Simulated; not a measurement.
Consider the substitution at a C–N bond: `CNCN` + `[SiH3]S` → `CNCS[SiH3]` + NH₃.

Program: an electronic-structure code. Geometries: PBE0-D4/def2-TZVP. ΔE: electronic, gas phase. CCSD(T)/CBS adds triple-zeta CCSD(T) − MP2 to the extrapolated MP2 energy (def2 sets, frozen cores). This one scheme is used for every species. Functionals use def2-TZVPP. B3LYP here is the variant with VWN-RPA as its local correlation; programs differ in this. One conformer a species, not always the lowest.

`CNCN`:

Z-matrix (Å, degrees):
```
C
N 1 1.446
H 1 1.093 2 110.0
H 1 1.091 2 109.9 3 117.6
H 1 1.104 2 113.8 3 -120.8
C 2 1.453 1 114.0 3 66.7
H 2 1.012 1 110.1 3 -169.9
N 6 1.440 2 114.7 1 -75.2
H 6 1.094 2 107.1 1 164.3
H 6 1.103 2 112.1 1 47.0
H 8 1.013 6 109.8 2 -48.2
H 8 1.011 6 111.4 2 71.0
```

`[SiH3]S`:

Cartesian coordinates in Å:
```
Si 0.467 -0.226 0.095
S -1.212 1.044 0.461
H 0.067 -1.653 0.012
H 1.361 -0.018 1.260
H 1.172 0.147 -1.158
H -1.855 0.707 -0.670
```

`CNCS[SiH3]`:

Z-matrix (Å, degrees):
```
C
N 1 1.447
H 1 1.091 2 109.3
H 1 1.093 2 109.2 3 -117.7
H 1 1.099 2 113.8 3 121.7
C 2 1.414 1 115.8 3 177.2
H 2 1.011 1 111.5 3 -54.3
S 6 1.883 2 113.5 1 63.6
H 6 1.090 2 110.1 1 -176.5
H 6 1.092 2 109.8 1 -56.0
Si 8 2.118 6 98.8 2 173.2
H 11 1.489 8 111.0 6 -57.1
H 11 1.483 8 107.1 6 -177.1
H 11 1.489 8 111.6 6 62.9
```

NH₃:

```xyz
4

N    -0.269    0.068   -0.048
H    -0.166   -0.907    0.208
H     0.308    0.223   -0.865
H     0.128    0.616    0.705
```

| level | ΔE (kcal/mol) | difference from CCSD(T)/CBS |
| --- | --- | --- |
| PBE-D4 | -6.2 | -1.0 |
| r2SCAN-D4 | -5.8 | -0.6 |
| PBE0-D4 | -5.1 | 0.1 |
| B3LYP-D4 | -5.3 | -0.1 |
| ωB97X-V | -3.5 | 1.7 |
| ωB97M-V | -4.0 | 1.2 |
| B2PLYP | -4.1 | 1.1 |
| PBE | -5.0 | 0.2 |
| r2SCAN | -5.5 | -0.3 |
| PBE0 | -4.0 | 1.2 |
| B3LYP | -3.4 | 1.8 |
| HF/def2-TZVPP | -0.5 | 4.7 |
| MP2/def2-TZVPP | -5.6 | -0.4 |
| SCS-MP2/def2-TZVPP | -4.3 | 0.9 |
| CCSD/def2-TZVPP | -3.0 | 2.2 |
| CCSD(T)/def2-TZVPP | -4.0 | 1.2 |
| HF/def2-QZVPP | -0.6 | 4.6 |
| MP2/def2-QZVPP | -6.3 | -1.1 |
| SCS-MP2/def2-QZVPP | -5.0 | 0.2 |
| HF/CBS(def2) | -0.6 | 4.6 |
| MP2/CBS(def2) | -6.8 | -1.6 |
| CCSD/CBS(def2) | -4.2 | 1.0 |
| CCSD(T)/CBS | -5.2 | 0 |

Largest T1 diagnostic among the species: 0.011.

The D4 term adds −1.9 kcal/mol with B3LYP and −1.1 kcal/mol with PBE0; it sums over pairs of atoms, weighted by their polarisabilities, and B3LYP, whose exchange is more repulsive, gets the larger term. From PBE to PBE0 (25 % exact exchange), in def2-TZVPP and without D4, ΔE moves by +1.0 kcal/mol. In def2-TZVPP, CCSD(T) changes the Hartree–Fock value by −3.5 kcal/mol (the triples alone add −1.0 kcal/mol) and MP2 changes it by −5.0 kcal/mol.

CCSD(T)/CBS has its own doubt, a few kJ/mol and more with outer-core shells, so smaller differences from it don't rank the levels.

Wall-clock times of runs on species here (4 to 14 atoms): PBE-D4/def2-TZVPP single point (4 runs), 1.1 to 3.9 s each on 2 to 4 threads; r2SCAN-D4/def2-TZVPP single point (4 runs), 1.4 to 6.5 s each on 2 to 4 threads; B97M-V/def2-TZVPP single point (3 runs), 1.2 to 13 s each on 2 threads; CCSD(T)/def2-QZVPP single point, 10 s on 2 threads; MP2/def2-QZVPP single point (3 runs), 5.5 to 34 s each on 2 to 4 threads; CCSD(T)/def2-TZVPP single point (4 runs), 1.6 s to 8.4 min each on 2 to 4 threads. They ran on various AMD EPYC, Arm Neoverse and Intel Xeon processors (where recorded). Some hosts were shared with other jobs. The program was a development build.
